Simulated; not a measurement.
The numbers below are computed, except where a source is named.
All-electron atom: Cm V in [Rn] 5f6.

Code: a radial shooting solver on a logarithmic mesh with Libxc functionals. Model: Dirac Kohn-Sham, PBE, spin-unpolarised, spherical densities, point nucleus; open shells fill j = l - 1/2 first.

Energy parts (eV):
| part | energy |
|---|---|
| total | -853451.19 |
| kinetic | 1074915.43 |
| electron-nucleus | -2226456.85 |
| Hartree | 312166.20 |
| exchange-correlation | -14075.96 |

Orbitals (lengths in bohr, moments of r in powers of bohr; <r^-3> diverges for s and p1/2):
| orbital | occ. | eigenvalue (eV) | <r> | <r^-3> |
|---|---|---|---|---|
| 1s1/2 | 2 | -128682.7 | 0.01278 | - |
| 2s1/2 | 2 | -24462.25 | 0.05281 | - |
| 2p1/2 | 2 | -23610.87 | 0.04253 | - |
| 2p3/2 | 4 | -18866.31 | 0.05334 | 41290 |
| 3s1/2 | 2 | -6291.326 | 0.1378 | - |
| 3p1/2 | 2 | -5906.307 | 0.1292 | - |
| 3p3/2 | 4 | -4800.704 | 0.1486 | 10440 |
| 3d3/2 | 4 | -4205.499 | 0.1278 | 1865 |
| 3d5/2 | 6 | -3987.066 | 0.1334 | 1398 |
| 4s1/2 | 2 | -1675.143 | 0.2984 | - |
| 4p1/2 | 2 | -1499.881 | 0.2961 | - |
| 4p3/2 | 4 | -1205.416 | 0.3337 | 2820 |
| 4d3/2 | 4 | -930.9187 | 0.3287 | 477.4 |
| 4d5/2 | 6 | -877.6397 | 0.3397 | 347.8 |
| 4f5/2 | 6 | -516.2677 | 0.3250 | 88.19 |
| 4f7/2 | 8 | -501.8819 | 0.3303 | 82.06 |
| 5s1/2 | 2 | -412.6389 | 0.6134 | - |
| 5p1/2 | 2 | -342.5015 | 0.6349 | - |
| 5p3/2 | 4 | -269.1178 | 0.7142 | 700.0 |
| 5d3/2 | 4 | -166.9925 | 0.7879 | 100.3 |
| 5d5/2 | 6 | -156.0052 | 0.8150 | 71.97 |
| 5f5/2 | 6 | -46.2863 | 1.141 | 9.764 |
| 5f7/2 | 0 | -44.7682 | 1.167 | 8.891 |
| 6s1/2 | 2 | -94.1926 | 1.325 | - |
| 6p1/2 | 2 | -72.8368 | 1.457 | - |
| 6p3/2 | 4 | -59.8050 | 1.665 | 120.5 |
| 6d3/2 | 0 | -34.8347 | 2.170 | 11.56 |
| 6d5/2 | 0 | -33.5807 | 2.245 | 8.246 |
| 7s1/2 | 0 | -32.3171 | 2.871 | - |

The highest occupied level is 5f5/2 at -46.286 eV. For comparison, the ionisation energy in NIST's Atomic Spectra Database is 51 eV (theoretical). In exact Kohn-Sham theory the highest level is minus the ionisation energy, but local and semilocal functionals leave it too shallow, through self-interaction and a potential that decays too fast; potentials with the right tail come closer. The density falls to 0.001 e/bohr^3 at r = 3.30 bohr. Summed over all electrons, <r^2> = 46.10 bohr^2, which gives a Langevin (diamagnetic) susceptibility term of -36.5 x 10^-6 cm^3/mol.

Beside tabulated values, note that spin-unpolarised runs miss the spin-polarisation part of the exchange energy of open shells.

Time and hardware: the run behind this needed 0.31 s of wall time on one thread (processor not recorded).
